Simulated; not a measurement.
C$_{3}$H$_{8}$BN, SMILES `CN1CBC1`: the same geometry under several functionals.

```yaml
crystal:
  periodic: [false, false, false]
  atoms:
    - {symbol: C, position_ang: [-1.449073, 0.606512, 0.445015]}
    - {symbol: N, position_ang: [-0.071210, 0.223555, 0.569623]}
    - {symbol: C, position_ang: [0.882707, 0.772077, -0.409232]}
    - {symbol: B, position_ang: [1.545969, -0.650251, -0.468646]}
    - {symbol: C, position_ang: [0.276961, -1.179870, 0.290032]}
    - {symbol: H, position_ang: [-1.555950, 1.680502, 0.618736]}
    - {symbol: H, position_ang: [-1.866225, 0.377861, -0.554522]}
    - {symbol: H, position_ang: [-2.051910, 0.082394, 1.191303]}
    - {symbol: H, position_ang: [1.421576, 1.671556, -0.096799]}
    - {symbol: H, position_ang: [0.411836, 0.992125, -1.388595]}
    - {symbol: H, position_ang: [2.553062, -1.118159, -0.902374]}
    - {symbol: H, position_ang: [-0.409195, -1.653533, -0.440806]}
    - {symbol: H, position_ang: [0.331953, -1.839667, 1.161066]}
basis:
  gaussian: {orbitals: def2-TZVPP}
hamiltonian: {xc: {name: BLYP}, dispersion: d4}
output: {orbitals: {seedname: orbitals}}
```

```sh
$ dft run in.yaml --threads 4 --pin off --events-out ev --progress --plain
```

Output, abridged:

```
Functional definition: BLYP
1336 factors; their error is unknown
mean field evaluation 1: about -5387.6582 eV, gradient 8.5e1 eV
mean field evaluation 2: about -5291.9413 eV, gradient 1.9e2 eV
mean field evaluation 4: about -5405.0042 eV, gradient 1.2e1 eV
mean field evaluation 8: about -5405.3129 eV, gradient 2.1e-1 eV
mean field evaluation 16: about -5405.2667 eV, gradient 6.6e-4 eV
mean field -5405.26669701 eV, -198.6398872937 hartree, gradient 8.3e-6 eV, S^2 0.000000; 0 other end points of the search recorded, 0 dependent functions left out
reference -5405.26709963 eV, -198.6399020898 hartree; 19, 19 occupied and 248, 248 virtual orbitals, 1336 factors
Total energy: -5405.81883129 eV, -198.6601778543 hartree
```

Hardware: 4 threads of a server CPU on a shared host. Wall time 2.7 s, peak host memory 0.33 GiB.

The same input with `hamiltonian: {xc: {name: revPBE}, dispersion: d4}` (abridged; 2.4 s):

```
Functional definition: revPBE
mean field evaluation 16: about -5406.4033 eV, gradient 8.6e-4 eV
mean field -5406.40326151 eV, -198.6816552688 hartree, gradient 6.4e-5 eV, S^2 0.000000
Total energy: -5407.26194563 eV, -198.7132113281 hartree
```

With the line `hamiltonian: {xc: hse06, dispersion: d4}` (abridged; 2.9 s):

```
Functional definition: HSE06
mean field evaluation 16: about -5401.0555 eV, gradient 5.9e-5 eV
mean field -5401.05554456 eV, -198.4851302956 hartree, gradient 5.9e-5 eV, S^2 0.000000
Total energy: -5401.24253619 eV, -198.4920021115 hartree
```

The same input with `hamiltonian: {xc: {name: wB97M-V}}` and forces (abridged; 11 s):

```
Functional definition: wB97M-V
mean field evaluation 16: about -5405.3401 eV, gradient 8.7e-4 eV
mean field -5405.34008616 eV, -198.6425842951 hartree, gradient 6.3e-5 eV, S^2 0.000000
Total energy: -5405.34014106 eV, -198.6425863127 hartree
Atom 0 force    -0.276642     0.076874    -0.025032 eV/Å
Atom 1 force     0.079962     0.032694     0.160560 eV/Å
Atom 2 force     0.104476     0.231227    -0.170943 eV/Å
Atom 3 force     0.180982    -0.076983    -0.058053 eV/Å
Atom 4 force    -0.060163    -0.299313     0.019154 eV/Å
Atom 5 force     0.006885    -0.084646    -0.016348 eV/Å
Atom 6 force     0.049179     0.010300     0.071341 eV/Å
Atom 7 force     0.045756     0.040526    -0.061220 eV/Å
Atom 8 force    -0.042893    -0.086498    -0.022233 eV/Å
Atom 9 force     0.015712    -0.025590     0.074189 eV/Å
Atom 10 force    -0.146587     0.066279     0.058031 eV/Å
Atom 11 force     0.039692     0.051648     0.046518 eV/Å
Atom 12 force     0.003641     0.063483    -0.075965 eV/Å
Dipole moment:    -0.076174    -0.027523    -0.142819 e Å
```

With the line `hamiltonian: {xc: lda}` (abridged; 1.4 s):

```
Functional definition: SPW92
mean field evaluation 16: about -5357.5595 eV, gradient 8.8e-4 eV
mean field -5357.55950203 eV, -196.8866802154 hartree, gradient 3.2e-5 eV, S^2 0.000000
Total energy: -5357.55954683 eV, -196.8866818619 hartree
```

With the line `hamiltonian: {xc: {name: wB97X-V}}` (abridged; 7.5 s):

```
Functional definition: wB97X-V
mean field evaluation 16: about -5406.6364 eV, gradient 3.4e-4 eV
mean field -5406.63641666 eV, -198.6902235623 hartree, gradient 3.8e-5 eV, S^2 0.000000
Total energy: -5406.63641441 eV, -198.6902234798 hartree
```

HSE06 is the plane-wave form, built on full-range PBE exchange.
